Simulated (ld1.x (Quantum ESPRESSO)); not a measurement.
francium (Fr): TM pseudisation with Wu–Cohen, scalar-relativistic reference atom.

Input for ld1.x (Quantum ESPRESSO) 7.5:

```
&input
   title='Fr', zed=87., rel=1, dft='WC', iswitch=3,
   config='[Rn] 6d0 7s0.5 7p0.5',
   nld=3, rlderiv=4.55, eminld=-4.0, emaxld=5.0, deld=0.02
 /
 &inputp
   pseudotype=2, tm=.true., lloc=-1, rcloc=2.65,
   nlcc=.true., new_core_ps=.true., rcore=2.60,
   file_pseudopw='Fr.UPF', file_wfcaegen='ae.wfc', file_wfcncgen='nc.wfc', file_beta='beta', file_chi='chi'
 /
3
6S  1  0   2.00   0.00  3.10  3.10  0.0
6P  2  1   6.00   0.00  2.80  2.80  0.0
6D  3  2   0.00   0.00  4.20  4.20  0.0
 &test
   configts(1)='6s2 6p6 6d0 7s0.5 7p0.5'
 /
```

Command:

```bash
ld1.x < Fr.in > Fr.out
```

Output (shortened: banner, matrices, multipoles, cross overlaps and the repeated all-electron block are left out):

```
Program LD1 v.7.5
     --------------------------- All-electron run ----------------------------

     Fr
     scalar relativistic calculation

     atomic number is 87.00
     dft =WC   lsd =0 sic =0 latt =0  beta=0.20 tr2=1.0E-14
     Exchange-correlation= WC
                           (   1   4  11   4   0   0   0)
     mesh =1287 r(mesh) = 100.39294 a.u. xmin = -7.00 dx = 0.01250
     1 Ry =  13.60569312 eV, c = 137.03599908

     n l     nl                  e(Ry)          e(Ha)          e(eV)
     1 0     1S 1( 2.00)     -7453.7290     -3726.8645   -101413.1488
     2 0     2S 1( 2.00)     -1363.5846      -681.7923    -18552.5141
     2 1     2P 1( 6.00)     -1152.2321      -576.1161    -15676.9165
     3 0     3S 1( 2.00)      -336.3900      -168.1950     -4576.8192
     3 1     3P 1( 6.00)      -276.8537      -138.4269     -3766.7866
     4 0     4S 1( 2.00)       -81.4179       -40.7089     -1107.7466
     4 1     4P 1( 6.00)       -61.9395       -30.9698      -842.7305
     3 2     3D 1(10.00)      -220.8406      -110.4203     -3004.6897
     5 0     5S 1( 2.00)       -16.3621        -8.1810      -222.6175
     5 1     5P 1( 6.00)       -10.6083        -5.3041      -144.3331
     4 2     4D 1(10.00)       -40.8755       -20.4378      -556.1398
     6 0     6S 1( 2.00)        -2.1567        -1.0783       -29.3433
     5 2     5D 1(10.00)        -4.2932        -2.1466       -58.4120
     4 3     4F 1(14.00)       -18.0096        -9.0048      -245.0326
     6 1     6P 1( 6.00)        -0.9581        -0.4790       -13.0352
     6 2     6D 1( 0.00)        -0.0437        -0.0219        -0.5952
     7 0     7S 1( 0.50)        -0.1824        -0.0912        -2.4810
     7 1     7P 1( 0.50)        -0.0699        -0.0350        -0.9512

     final scf error:  9.4E-15 reached in  28 iterations

     Etot =  -48514.181045 Ry,  -24257.090523 Ha, -660069.059418 eV

     Ekin =   55901.765663 Ry,   27950.882831 Ha,  760582.268638 eV
     Encl = -121908.930030 Ry,  -60954.465015 Ha,-1658655.490939 eV
     Eh   =   18345.720355 Ry,    9172.860178 Ha,  249606.241273 eV
     Exc  =    -852.737033 Ry,    -426.368517 Ha,  -11602.078390 eV

     normalization and overlap integrals

     s(1S/1S) =  1.000000  <r> =   0.0148  <r2> =    0.0003  r(max) =   0.0090
     s(2S/2S) =  1.000000  <r> =   0.0622  <r2> =    0.0046  r(max) =   0.0528
     s(2P/2P) =  1.000000  <r> =   0.0572  <r2> =    0.0040  r(max) =   0.0443
     s(3S/3S) =  1.000000  <r> =   0.1604  <r2> =    0.0295  r(max) =   0.1491
     s(3P/3P) =  1.000000  <r> =   0.1635  <r2> =    0.0310  r(max) =   0.1491
     s(4S/4S) =  1.000000  <r> =   0.3501  <r2> =    0.1383  r(max) =   0.3317
     s(4P/4P) =  1.000000  <r> =   0.3751  <r2> =    0.1598  r(max) =   0.3531
     s(3D/3D) =  1.000000  <r> =   0.1484  <r2> =    0.0258  r(max) =   0.1220
     s(5S/5S) =  1.000000  <r> =   0.7495  <r2> =    0.6281  r(max) =   0.7023
     s(5P/5P) =  1.000000  <r> =   0.8474  <r2> =    0.8069  r(max) =   0.7859
     s(4D/4D) =  1.000000  <r> =   0.3914  <r2> =    0.1765  r(max) =   0.3576
     s(6S/6S) =  1.000000  <r> =   1.7604  <r2> =    3.4753  r(max) =   1.5826
     s(5D/5D) =  1.000000  <r> =   1.0345  <r2> =    1.2223  r(max) =   0.9018
     s(4F/4F) =  1.000000  <r> =   0.3972  <r2> =    0.1864  r(max) =   0.3156
     s(6P/6P) =  1.000000  <r> =   2.2463  <r2> =    5.7191  r(max) =   1.9330
     s(6D/6D) =  1.000000  <r> =   6.7340  <r2> =   57.2755  r(max) =   3.7965
     s(7S/7S) =  1.000000  <r> =   5.5537  <r2> =   35.3217  r(max) =   4.4664
     s(7P/7P) =  1.000000  <r> =   8.3894  <r2> =   79.7391  r(max) =   7.2724

     ------------------------ End of All-electron run ------------------------

     --------------------- Generating NC pseudopotential ---------------------

      Generating local potential from pseudized AE potential:
      Matching radius rcloc =   2.6500

      Local pseudo, rcloc= 2.675 Estimated cut-off energy=     3.47 Ry

      Computing core charge for nlcc:

       r > 2.61 : true rho core
      Core charge pseudized with two Bessel functions
      Integrated core pseudo-charge :   2.20

      Wfc   6S  rcut= 3.108  Using Troullier-Martins method

      Wfc   6P  rcut= 2.813  Using Troullier-Martins method

      Wfc   6D  rcut= 4.196  Using Troullier-Martins method

     ------------------- End of pseudopotential generation -------------------

     Computing logarithmic derivative in   4.55107
     Computing logarithmic derivative in   4.55107
     Computing the partial wave expansion
     R is outside the sphere for l=    0 j= 0.00
     R is outside the sphere for l=    1 j= 0.00
     R is outside the sphere for l=    2 j= 0.00

     ---------------------- Testing the pseudopotential ----------------------

     Fr
     scalar relativistic calculation

     atomic number is 87.00   valence charge is  9.00
     dft =WC   lsd =0 sic =0 latt =0  beta=0.20 tr2=1.0E-14
     mesh =1287 r(mesh) = 100.39294 xmin = -7.00 dx = 0.01250

     n l     nl             e AE (Ry)        e PS (Ry)    De AE-PS (Ry)
     1 0     6S   1( 2.00)       -2.15669       -2.15669       -0.00000
     2 1     6P   1( 6.00)       -0.95807       -0.95807        0.00000
     3 2     6D   1( 0.00)       -0.04375       -0.04375       -0.00000
     2 0     7S   1( 0.50)       -0.18235       -0.19115        0.00880  !
     3 1     7P   1( 0.50)       -0.06991       -0.07009        0.00018

     eps = 6.5E-15  iter = 24

     Etot =  -48514.181045 Ry,  -24257.090523 Ha, -660069.059418 eV
     Etotps =   -39.979038 Ry,     -19.989519 Ha,    -543.942528 eV

     Ekin =       8.416539 Ry,       4.208269 Ha,     114.512844 eV
     Encl =     -75.018798 Ry,     -37.509399 Ha,   -1020.682749 eV
     Ehrt =      30.354490 Ry,      15.177245 Ha,     412.993869 eV
     Ecxc =      -7.319002 Ry,      -3.659501 Ha,     -99.580093 eV
     (Ecc =      -0.837458 Ry,      -0.418729 Ha,     -11.394192 eV)
     Epseu=       3.587733 Ry,       1.793867 Ha,      48.813599 eV

     ---------------------- End of pseudopotential test ----------------------
```

ld1.x takes every shell without a wave as core, so the model core holds the 7p, 7s electrons as well and exchange and correlation see them twice. This cancels in the reference configuration, but the file is broken for other ones, and its errors say nothing about a proper core correction.

Generation and configuration tests took about 2.3 s on one core of a shared server CPU.
